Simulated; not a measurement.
Species: the mendelevium ion Md26+. Configuration: [Xe] 4f14 5d7.

Calculated with a radial shooting solver on a logarithmic mesh with Libxc functionals: non-relativistic Kohn-Sham, LB94 model potential, spin-polarised, spherical densities, point nucleus; open shells are filled with parallel spins first (spin-orbit coupling, left out, can overturn this in heavy ions); relativity is left out, which matters for an element this heavy.

Energy parts (Ry):
| part | energy |
|---|---|
| kinetic | 63633.1067 |
| electron-nucleus | -147063.2565 |
| Hartree | 20834.0749 |
(The LB94 potential has no energy functional, so no total or exchange-correlation energy is given.)

Orbitals (lengths in bohr, moments of r in powers of bohr; <r^-3> diverges for s and p1/2; r(90%) holds 90 % of the orbital's charge):
orbital  occ.  eigenvalue (Ry)      <r>      <r^2>  r(90%)  <r^-3>
1s up       1        -9032.910  0.01495  0.0002986  0.0266       -
1s down     1        -9032.915  0.01495  0.0002986  0.0266       -
2s up       1        -1640.071  0.06234   0.004550  0.0954       -
2s down     1        -1640.027  0.06234   0.004550  0.0954       -
2p up       3        -1594.016  0.05250   0.003330  0.0845   37810
2p down     3        -1593.992  0.05249   0.003330  0.0845   37810
3s up       1        -464.1733   0.1539    0.02696   0.224       -
3s down     1        -464.1585   0.1539    0.02695   0.224       -
3p up       3        -441.0545   0.1456    0.02446   0.216    8752
3p down     3        -441.0308   0.1456    0.02446   0.216    8750
3d up       5        -397.7149   0.1256    0.01833   0.193    1610
3d down     5        -397.6636   0.1256    0.01833   0.193    1610
4s up       1        -159.0923   0.3220     0.1164   0.456       -
4s down     1        -159.0664   0.3222     0.1165   0.456       -
4p up       3        -147.9953   0.3196     0.1154   0.458    2380
4p down     3        -147.9657   0.3198     0.1155   0.458    2376
4d up       5        -127.1999   0.3119     0.1113   0.457   410.0
4d down     5        -127.1649   0.3120     0.1114   0.457   409.5
4f up       7        -98.22046   0.2910    0.09761   0.443   112.6
4f down     7        -98.19089   0.2911    0.09768   0.443   112.5
5s up       1        -70.26461   0.6179     0.4247   0.861       -
5s down     1        -70.13078   0.6168     0.4233   0.859       -
5p up       3        -65.45949   0.6308     0.4439   0.883   716.1
5p down     3        -65.31800   0.6296     0.4425   0.882   722.2
5d up       5        -56.73825   0.6578     0.4858   0.932   115.0
5d down     2        -56.58705   0.6565     0.4842   0.931   116.1

The highest occupied level is 5d down at -769.91 eV. The electron density at the nucleus is 7.462e+05 e/bohr^3. The spin density at the nucleus is -3.177 e/bohr^3 (1s 0.227, 2s -2.147, 3s 0.803, 4s 3.923, 5s -5.983). The density falls to 0.001 e/bohr^3 at r = 1.56 bohr. Summed over all electrons, <r^2> = 10.72 bohr^2, which gives a Langevin (diamagnetic) susceptibility term of -8.49 x 10^-6 cm^3/mol. For comparison, the ionisation energy in NIST's Atomic Spectra Database is 760 eV (theoretical). In exact Kohn-Sham theory the highest level is minus the ionisation energy, but local and semilocal functionals leave it too shallow, through self-interaction and a potential that decays too fast; potentials with the right tail come closer. Spin moment in Bohr magnetons: 3.

The calculation behind this took 0.23 s of wall time on one thread (processor not recorded).
